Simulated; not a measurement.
Task: Isoelectronic series with 85 electrons, each ion in its NIST ground configuration. Calculated with a radial shooting solver on a logarithmic mesh with Libxc functionals: Dirac Kohn-Sham, PBE, spin-unpolarised, spherical densities, finite nucleus; open shells fill j = l - 1/2 first; Fermi nuclear charge, rms radius of each element as measured or else 0.836 A^(1/3) + 0.57 fm. Total energies (hartree) and mean radii <r> (bohr):

| ion | configuration | E (hartree) | 6s1/2 | 5d5/2 | 5d3/2 |
|---|---|---|---|---|---|
| Ra3+ | [Hg] 6p5 | -25036.9705 | 1.651 | 1.008 | 0.9771 |
| Pa6+ | [Hg] 6p5 | -27279.5670 | 1.439 | 0.9075 | 0.8809 |
| Pu9+ | [Hg] 5f3 6p2 | -29650.6698 | 1.308 | 0.8397 | 0.8145 |
| Bk12+ | [Hg] 5f3 6p2 | -32161.4273 | 1.181 | 0.7743 | 0.7508 |
| Lr18+ | [Hg] 5f5 | -37621.7943 | 0.9995 | 0.6763 | 0.6548 |

Estimate the row of Fm15+ ([Hg] 5f5).

Result: E (hartree) -34814.8259; 6s1/2 1.087; 5d5/2 0.7240; 5d3/2 0.7015.

Run times: 6 timed runs behind this took 0.17 to 0.19 s of wall time each (median 0.18 s), on one thread (processor not recorded).
